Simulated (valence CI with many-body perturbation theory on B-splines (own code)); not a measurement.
Rg LXXXI: what the settings do

Computed by configuration interaction combined with many-body perturbation theory (CI+MBPT): three valence electrons over a frozen Dirac-Fock core [Ar] 3d10, a basis of 6 s, 6 p, 5 d, 3 f, 1 g functions for each j, with the one-electron correlation potential Σ1 (screened to all orders), the two-electron term Σ2, the three-electron term Σ3, Breit, model QED; selected single and double excitations, second order for the rest, scaled by the run's own slope (own B-spline code, finite nucleus).

No measured spectrum was set against this ion. As an estimate, large intervals hold to a few tenths of a per cent, small ones and those within an open d or f shell to about a per cent. The start configuration was taken from a lighter ion of the sequence.

The reference run has the lowest level (4s^2 4p1/2) J=1/2 and an ionisation energy of 7556.88 eV. Its largest variational space holds 2776 state functions.

Levels are named by their leading jj configuration (3d3/2^4 stands for four electrons in 3d with j = 3/2), which in mixed levels can hold well under half, so a name can repeat and another be missing. Letters in brackets count levels of one name in rising energy.

Changed runs:
A. QED terms on → off
B. highest l in the core sums 6 → 3; scale of Σ1 1 → 0; scale of Σ2 1 → 0; three-electron term on → off
C. correlating orbitals by l 3 3 3 2 1 → 6 6 4 3 2; Breit term on → off
D. closed core [Ar] 3d10 → [Ar] 3d10 4s1 (bad on purpose)

Excitation energies of the reference run in cm⁻¹, and shifts in cm⁻¹:

```tsv
Level	Reference	A	B	C
(4s 4p1/2^2) J=1/2	1677850	+47411	+3292	-51278
(4s^2 4p3/2) J=3/2	7373860	+163	-10315	+79386
(4s 4p1/2 4p3/2) J=3/2 [a]	8838300	+47195	-12862	+29409
(4s 4p1/2 4p3/2) J=5/2	8967970	+47192	-9447	+32584
(4s 4p1/2 4p3/2) J=3/2 [b]	9123740	+45905	-4505	+32624
(4s 4p1/2 4p3/2) J=1/2	9149340	+47242	-1133	+29710
(4s^2 4d3/2) J=3/2	9830290	+17717	+3042	+80613
(4p1/2^2 4p3/2) J=3/2	10794600	+92562	-262	-17891
(4s^2 4d5/2) J=5/2	11138000	+13726	-1683	+101545
(4s 4p1/2 4d3/2) J=3/2 [a]	11168100	+63926	-6767	+30721
(4s 4p1/2 4d3/2) J=5/2	11295900	+63338	-4075	+34457
(4s 4p1/2 4d3/2) J=1/2	11482000	+63340	+4933	+31113
Ionisation energy (eV)	7556.88	+1.71	-3.10	+17.03
```

Run D: It gave no result: the perturbation theory needs a core of closed shells. The program said: "the core must hold closed shells only".

Timing: 4 of the runs behind this took 20 to 27 s of wall time each, on one thread of Intel Xeon Platinum 8488C (Sapphire Rapids). The hosts were shared, so the times are rough.
